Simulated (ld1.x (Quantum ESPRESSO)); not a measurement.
Values are calculated unless marked as measured or tabulated.
**Hardness and transferability of assorted potentials**

Generated with ld1.x 7.5 (TM, RRKJ, ultrasoft, PAW), atompaw 4.2 or ONCVPSP 4.0.1. The cutoff is in Ry: for ld1.x and atompaw files where the sum of valence levels is converged to 10 mRy in a Bessel basis, for ONCV files where the hardest occupied wave has 1 mHa per electron of residual kinetic energy. The error is the largest all-electron minus pseudo excitation energy over each file’s own four to seven test configurations (ionisations up to +4, promotions, holes and added fractions of an electron), all of which were solved. The labels leave out finer settings (local radius, basis sizes, second energies), which also bear on the numbers. Spin-polarised tests are not counted. The rows are a selection from randomly drawn settings: files with unsolved tests, undetermined cutoffs or missed reference levels are left out.

A true bound ghost makes a file unfit for plane-wave use even where its test errors are small: the radial tests pick states by their node count and pass the ghost by.

| element | potential | cutoff (Ry) | largest error (meV) | bound ghosts |
| --- | --- | --- | --- | --- |
| Si | ultrasoft, LDA (PZ), non-relativistic, rc 1.60/2.05 (sp), local smoothed, core correction yes, reference 3s1.75 3p2.25 | 12 | +79 | none |
| Ni | PAW, PBE, scalar-relativistic, rc 2.10/3.00/1.35 (spd), local smoothed, core correction yes, reference 3d8 4s1.5 4p0 | 60 | -241 | none |
| Ge | TM, LDA (PZ), scalar-relativistic, rc 1.70/1.65 (sp), local s, core correction no, reference 4s2 4p1 | 30 | +228 | none |
| Ge | RRKJ, PBE, fully relativistic, rc 1.85/2.10/0.80 (spd), local smoothed, core correction yes, reference 3d10 4s2 4p1.5 | 300 | -618 | s |
| Os | PAW, PBE, non-relativistic, rc 1.90/2.10/1.70 (spd), local smoothed, core correction yes, reference 5s2 5p6 5d6.5 6s1.5 6p0 | 35 | +168 | none |
| Ra | PAW, LDA (PZ), scalar-relativistic, rc 2.80/3.60/4.25 (spd), local smoothed, core correction yes, reference 6s2 6p6 6d0 7s1 7p0 | 10 | -3.1 | none |

(1) Fill in the row for Hg: TM, LDA (PZ), scalar-relativistic, rc 2.25/2.30/1.65 (spd), local smoothed, core correction no, reference 5d10 6s0 6p0.

Results:

(1) cutoff 50 Ry, largest error -101 meV, bound ghosts: s.

Cost: 7 timed runs behind this needed 0.72 to 2.5 s of wall time each (median 1.8 s), on one thread (processor not recorded).
